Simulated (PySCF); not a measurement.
Positional isomers: norbornane vinyl. All species are isolated molecules in the gas phase. One relaxed conformer stands for each flexible species; it need not be the lowest. Strings in code marks are SMILES.

The HOMO–LUMO gap from two functionals at the same geometries (PBE0-D3(BJ)/def2-SVP), both in PySCF: PBE-D3(BJ)/def2-TZVP and TPSSh-D3(BJ)/def2-TZVP. 

| species | PBE-D3(BJ)/def2-TZVP (eV) |
|---|---|
| `[C@H]12C[C@@](CC1)(C=C)CC2` (C–C–C–C torsion 119°) | 5.45 |
| `C=C[C@H]1[C@H]2CC[C@@H]1CC2` (C–C–C–C torsion 126°) | 5.30 |
| `C1[C@H]([C@@H]2C[C@H]1CC2)C=C` (C–C–C–C torsion 128°) | 5.38 |

Question: What does TPSSh-D3(BJ)/def2-TZVP give for each?

Answer: 
- `[C@H]12C[C@@](CC1)(C=C)CC2` (C–C–C–C torsion 119°): 6.51
- `C=C[C@H]1[C@H]2CC[C@@H]1CC2` (C–C–C–C torsion 126°): 6.35
- `C1[C@H]([C@@H]2C[C@H]1CC2)C=C` (C–C–C–C torsion 128°): 6.44
Over these rows, drawn at random from the members with no instability flagged (it was tested for open shells, ions and some series alone), PBE minus TPSSh-D3(BJ): mean -1.05 eV, from -1.06 eV to -1.05 eV.
